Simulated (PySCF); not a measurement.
ethylene glycol (C₂H₆O₂), singlet, geometry from GFN2-xTB. Base run: HF/6-31G** run with PySCF.

Geometry (Å):
```xyz
10

O      1.3886    -0.5066     0.0219
C      0.6316     0.6684    -0.1984
C     -0.8096     0.2357    -0.4710
O     -1.3763    -0.4034     0.6408
H      2.3022    -0.2674     0.2037
H      0.6575     1.3137     0.6900
H      1.0170     1.2285    -1.0604
H     -1.4283     1.1103    -0.6812
H     -0.8163    -0.4307    -1.3451
H     -0.7626    -1.0997     0.9070
```
All else is at PySCF's defaults.

Variants of this job, named by their change:

| change | E (Eh) | HOMO (eV) | HOMO-LUMO gap (eV) | dipole (D) | core-seconds (rough) | outcome |
|---|---|---|---|---|---|---|
| base | -228.94225 | -11.70 | 17.51 | 2.80 | 1 | converged |
| functional = b3lyp | -230.25238 | -7.02 | 8.81 | 2.49 | 6 | converged |
| functional = wb97x_v | - | - | - | - | - | cut at the time limit |
| functional = mn15 | ___ | ___ | ___ | ___ | 8 | converged |
| functional = wb97x | ___ | ___ | ___ | ___ | 10 | converged |
| functional = mn12l | -230.02088 | -6.40 | 8.13 | 2.59 | 9 | converged |
| functional = pw91,pw91 | -230.16168 | -5.59 | 6.62 | 2.40 | 6 | converged |
| functional = b97-1 | -230.18153 | -7.00 | 9.07 | 2.50 | 5 | converged |
| functional = m06 | ___ | ___ | ___ | ___ | 10 | converged |
| functional = lda,vwn | -228.41545 | -5.63 | 6.57 | 2.49 | 4 | converged |
| functional = b3lyp; dispersion = d3bjm | -230.26331 | -7.02 | 8.81 | 2.49 | 6 | converged |
| functional = lc_wpbe | -230.11844 | -10.15 | 14.86 | 2.61 | 20 | converged |
| functional = bhandhlyp | -230.12656 | -9.01 | 12.10 | 2.63 | 6 | converged |

Task: Some entries are withheld; supply them.

Result: 
- functional = mn15, E (Eh): -229.98951
- functional = mn15, HOMO (eV): -8.19
- functional = mn15, HOMO-LUMO gap (eV): 11.30
- functional = mn15, dipole (D): 2.57
- functional = wb97x, E (Eh): -230.19555
- functional = wb97x, HOMO (eV): -9.84
- functional = wb97x, HOMO-LUMO gap (eV): 14.39
- functional = wb97x, dipole (D): 2.58
- functional = m06, E (Eh): -230.12125
- functional = m06, HOMO (eV): -7.43
- functional = m06, HOMO-LUMO gap (eV): 9.51
- functional = m06, dipole (D): 2.56

Absolute energies of different levels of theory aren't comparable as measures of quality.
